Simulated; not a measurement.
Results of a calculation; reference values are marked as such.
These are the eigenvalues of the occupied orbitals of an atom or ion with whole-number occupations (eV). Level of theory: scalar-relativistic Kohn-Sham, r2SCAN, spin-polarised, spherical densities, finite nucleus; meta-GGA in the generalised Kohn-Sham scheme; Fermi nuclear charge, rms radius of each element as measured or else 0.836 A^(1/3) + 0.57 fm (a radial shooting solver on a logarithmic mesh with Libxc functionals).

orbital  eigenvalue
1s up     -132239.6
1s down   -132239.6
2s down   -25309.85
2s up     -25309.84
2p up     -20626.35
2p down   -20626.34
3s up     -6543.266
3s down   -6541.898
3p up     -5255.249
3p down   -5253.803
3d up     -4222.978
3d down   -4221.874
4s up     -1754.929
4s down   -1754.297
4p up     -1333.659
4p down   -1333.266
4d up     -938.7799
4d down   -938.2741
4f up     -532.8352
4f down   -531.7118
5s up     -430.1371
5s down   -426.3215
5p up     -297.7084
5p down   -292.4328
5d up     -164.5688
5d down   -158.2143
6s up      -92.5739
6s down    -87.6817
6p up      -58.5771
6p down    -55.3691
5f up      -41.8942
7p up      -19.5746

Which element is it, and in what charge state? The configuration may be excited. Open shells, if any, are filled with parallel spins first.

Answer. Z = 97, berkelium, charge +3: Bk3+ in [Rn] 5f7 7p1. The list shows which subshells hold electrons but not how many an open one holds; the 1s level, -4859.7 hartree, gives Z - s = 98.6 by -(Z - s)^2/2, which with screening and relativity narrows Z to a few neighbours, and the depths of the outer levels then fix element, charge and occupations together.

Timing: the run behind this took 0.27 s on one thread (processor not recorded).
